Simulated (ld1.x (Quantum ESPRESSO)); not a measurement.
**Logarithmic derivatives: Be (Z = 4), ultrasoft**

| Item | Value |
| --- | --- |
| Element | beryllium (Be) |
| Generator | ld1.x (Quantum ESPRESSO) 7.5 |
| Type | ultrasoft |
| Functional | PBEsol |
| Relativity | non-relativistic |
| Frozen core | none |
| Valence charge | 4 |
| Reference configuration | 1s2 2s1.5 2p0 (charge +0.5) |
| Partial waves | 1s (bound): rcut 0.65, rcutus 0.75 bohr; 2s (bound): rcut 0.65, rcutus 0.75 bohr; 2p (bound, empty): rcut 3.60, rcutus 4.35 bohr; 2p channel at 0.55 Ry: rcut 3.60, rcutus 4.35 bohr |
| Local potential | all-electron potential smoothed inside 3.60 bohr (lloc = -1) |
| Core correction | none |
| Augmentation charge | built from norm-conserving waves at rcut, not smoothed further |

The phase is arctan(r·u′/u) with u = r·R(r), unwrapped; energies in Ry, scanned from -10 to 5 Ry. A pole is an energy at which the radial function vanishes at the test radius. The pseudo phase is shifted by a multiple of π to meet the all-electron one at the reference energy, and phase errors are pseudo minus all-electron; the curves can meet again beyond the range given. Levels narrower than the energy grid can be missing from the lists of poles.

**Question.** For each channel, where are the poles, and over which energies does the pseudopotential scatter like the atom?

**Answer.**

```csv
channel,radius (bohr),reference energy (Ry),"poles, all-electron","poles, pseudo",unbroken range about the reference energy with phases within 0.05 rad,phase error 1 Ry above the reference energy (rad)
s,4.69,-0.69,"-0.62, 1.09, 3.79","-0.52, 1.31, 4.24",not even at the reference energy,+0.873
p,4.69,-0.41,"-0.32, 1.15, 3.53","-0.37, 2.89",not even at the reference energy,+1.927
```

A Bessel basis up to 400 Ry misses an occupied level by 0.40 Ry, so cutoffs and ghosts were not judged. The potential misses its own reference levels by up to 3.4 eV, so it is not fit for use.

Phases in the s channel:

| E (Ry) | all-electron | pseudo |
| --- | --- | --- |
| -10.00 | 1.502 | 1.502 |
| -9.76 | 1.501 | 1.501 |
| -9.52 | 1.500 | 1.500 |
| -9.28 | 1.499 | 1.499 |
| -9.04 | 1.498 | 1.498 |
| -8.80 | 1.497 | 1.497 |
| -8.56 | 1.496 | 1.496 |
| -8.32 | 1.495 | 1.495 |
| -8.08 | 1.494 | 1.494 |
| -7.84 | 1.493 | 1.493 |
| -7.60 | 1.492 | 1.491 |
| -7.36 | 1.490 | 1.490 |
| -7.12 | 1.489 | 1.489 |
| -6.88 | 1.487 | 1.487 |
| -6.64 | 1.486 | 1.485 |
| -6.40 | 1.484 | 1.484 |
| -6.16 | 1.482 | 1.482 |
| -5.92 | 1.480 | 1.480 |
| -5.68 | 1.478 | 1.478 |
| -5.44 | 1.476 | 1.476 |
| -5.20 | 1.474 | 1.473 |
| -4.96 | 1.471 | 1.471 |
| -4.72 | 1.468 | 1.468 |
| -4.48 | 1.466 | 1.465 |
| -4.24 | 1.462 | 1.462 |
| -4.00 | 1.459 | 1.458 |
| -3.76 | 1.455 | 1.454 |
| -3.52 | 1.450 | 1.450 |
| -3.28 | 1.445 | 1.445 |
| -3.04 | 1.440 | 1.439 |
| -2.80 | 1.433 | 1.433 |
| -2.56 | 1.426 | 1.425 |
| -2.32 | 1.417 | 1.415 |
| -2.08 | 1.406 | 1.404 |
| -1.84 | 1.392 | 1.390 |
| -1.60 | 1.373 | 1.370 |
| -1.36 | 1.346 | 1.342 |
| -1.12 | 1.299 | 1.293 |
| -0.88 | 1.151 | 1.159 |
| -0.64 | -1.536 | -0.977 |
| -0.40 | -1.812 | -1.701 |
| -0.16 | -1.988 | -1.859 |
| 0.08 | -2.485 | -2.110 |
| 0.32 | -3.954 | -3.104 |
| 0.56 | -4.464 | -4.262 |
| 0.80 | -4.618 | -4.533 |
| 1.04 | -4.699 | -4.641 |
| 1.28 | -4.758 | -4.705 |
| 1.52 | -4.817 | -4.755 |
| 1.76 | -4.895 | -4.805 |
| 2.00 | -5.053 | -4.870 |
| 2.24 | -5.703 | -4.986 |
| 2.48 | -7.274 | -5.339 |
| 2.72 | -7.613 | -6.905 |
| 2.96 | -7.721 | -7.534 |
| 3.20 | -7.777 | -7.685 |
| 3.44 | -7.814 | -7.753 |
| 3.68 | -7.842 | -7.794 |
| 3.92 | -7.867 | -7.823 |
| 4.16 | -7.890 | -7.846 |
| 4.40 | -7.917 | -7.868 |
| 4.64 | -7.950 | -7.889 |
| 4.88 | -7.999 | -7.912 |

Timing: the run behind this took 1.2 s of wall time on one thread (processor not recorded).
